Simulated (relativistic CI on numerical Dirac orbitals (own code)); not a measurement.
## Ds85+: q coefficients and field-shift factors

These numbers are calculated, not measured: Dirac-Coulomb-Breit CI, orbitals from a KLI potential per configuration, derivatives by finite differences, unscaled Slater integrals, QED left out (own radial code, finite nucleus).

Configuration list (outside the closed core [Ne]): 3s²3p⁶3d⁷, 3s²3p⁵3d⁸, 3s²3p⁴3d⁹, 3s3p⁶3d⁸, 3p⁶3d⁹, 3s3p⁵3d⁹, 3s²3p⁶3d⁶4s, 3s²3p⁶3d⁶4p. Levels of other configurations are missing.

With x = (α/α₀)² − 1 an excitation energy changes as ω = ω₀ + qx; K = 2q/ω₀ is the relative enhancement. Terms are leading LS components, so labels can repeat. The field-shift factor is F = δν/δ⟨r²⟩ for the transition from the lowest level.

Lowest level 3s²3p⁶3d⁷ ⁴F9/2.

```csv
Level,ω₀ (cm⁻¹),q (cm⁻¹),F (GHz/fm²)
3s²3p⁶3d⁷ ²P3/2,192554,38890,3.93
3s²3p⁶3d⁷ ²D5/2,307233,50950,18.6
3s²3p⁶3d⁷ ⁴F7/2,3570111,3.789e+06,885
3s²3p⁶3d⁷ ⁴F9/2,3634031,3.758e+06,885
3s²3p⁶3d⁷ ⁴P3/2,3718551,3.815e+06,893
3s²3p⁶3d⁷ ²H11/2,3734780,3.734e+06,890
3s²3p⁶3d⁷ ⁴P5/2,3750953,3.81e+06,891
3s²3p⁶3d⁷ ²P1/2,3755970,3.806e+06,884
3s²3p⁶3d⁷ ²F7/2,3866168,3.782e+06,894
3s²3p⁶3d⁷ ²F5/2,3915616,3.795e+06,897
3s²3p⁶3d⁷ ²D3/2,4188372,3.828e+06,915
3s²3p⁶3d⁷ ⁴F5/2,7225273,7.58e+06,1770
3s²3p⁶3d⁷ ⁴P3/2,7295502,7.595e+06,1770
```

At this charge energies of transitions that change n are usually good to better than 1 %, and those within a shell (Δn = 0) to a few per cent.

Q: Which transition from the lowest level has the largest |K|?

A: 3s²3p⁶3d⁷ ⁴F7/2 at 3570111 cm⁻¹, K = 2.12.
